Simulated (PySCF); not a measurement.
Al2(mu-H)2(H)4 (Al₂H₆), SMILES [AlH3].[AlH3] (of the two monomers; the molecule is their bridged dimer), neutral, multiplicity 1. Atoms are numbered in the order given.

```xyz
8

Al     0.0000     0.0000     1.2991
Al     0.0000     0.0000    -1.2991
H     -1.1580     0.0000     0.0000
H      0.0000     1.4192     1.9874
H      0.0000    -1.4192     1.9874
H      1.1580     0.0000     0.0000
H      0.0000     1.4192    -1.9874
H      0.0000    -1.4192    -1.9874
```

Geometry optimised at PBE0-D3(BJ)/def2-TZVP. The isomer is the one that the SMILES or the coordinates give; other isomers of the formula were not compared.

Level of theory: r2SCAN/def2-TZVPD (PySCF).

Symmetry labels are those of the subgroup D2h that the program uses (full group D2h).

Computed valence orbital energies around the gap with their symmetry:
```
orbital  symmetry  energy (eV)
-------  --------  -----------
HOMO−7        B2u       -70.85
HOMO−6        B3g       -70.85
HOMO−5         Ag       -13.21
HOMO−4        B1u        -9.87
HOMO−3        B3u        -9.04
HOMO−2         Ag        -8.34
HOMO−1        B2u        -8.05
HOMO          B3g        -7.67
LUMO          B2g        -1.54
LUMO+1         Ag        -0.20
LUMO+2        B2u        -0.15
LUMO+3        B1u        -0.14
```
